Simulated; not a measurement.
Start from `O=C=NB(Cl)Cl` and change one atom or group to get `O=C=NBCl`.

PBE0-D4/def2-TZVP geometries, multiplicity 1. Each molecule was computed in one conformer, which needn't be the lowest.

```tsv
property	`O=C=NB(Cl)Cl`
LUMO energy (ωB97M-V/def2-TZVPP) / eV	0.28
HOMO energy (ωB97M-V/def2-TZVPP) / eV	-11.32
size of the dipole moment (ωB97M-V/def2-TZVPP) / D	0.08
HOMO energy (PBE/def2-TZVPP) / eV	-7.63
LUMO energy (PBE/def2-TZVPP) / eV	-2.74
ideal-gas entropy at 298 K and 1 bar (rigid rotor, harmonic PBE0-D4/def2-TZVP) / J/(mol·K)	346
```

What does the change do to each property? (Best estimate.)

The calculation gave: 
```csv
property,`O=C=NBCl`,shift
LUMO energy (ωB97M-V/def2-TZVPP) / eV,0.20,-0.08
HOMO energy (ωB97M-V/def2-TZVPP) / eV,-11.35,-0.03
size of the dipole moment (ωB97M-V/def2-TZVPP) / D,0.70,0.62
HOMO energy (PBE/def2-TZVPP) / eV,-7.73,-0.10
LUMO energy (PBE/def2-TZVPP) / eV,-2.81,-0.07
"ideal-gas entropy at 298 K and 1 bar (rigid rotor, harmonic PBE0-D4/def2-TZVP) / J/(mol·K)",315,-31
```

Dipoles are sizes alone; their direction can turn. Modes under 60 cm⁻¹, often nearly free rotors, make the harmonic entropy too high.

Positive LUMOs are unbound, so they and the gaps depend on the basis.

Wall-clock times of runs on species here (6 atoms): PBE0-D4/def2-TZVPP single point (2 runs), 1.3 to 1.9 s each; PBE0-D4/def2-TZVP vibrational analysis (2 runs), 47 to 69 s each. They ran on 2 to 4 threads of Arm Neoverse V2 (where recorded). Some hosts were shared, and the program was a development build.
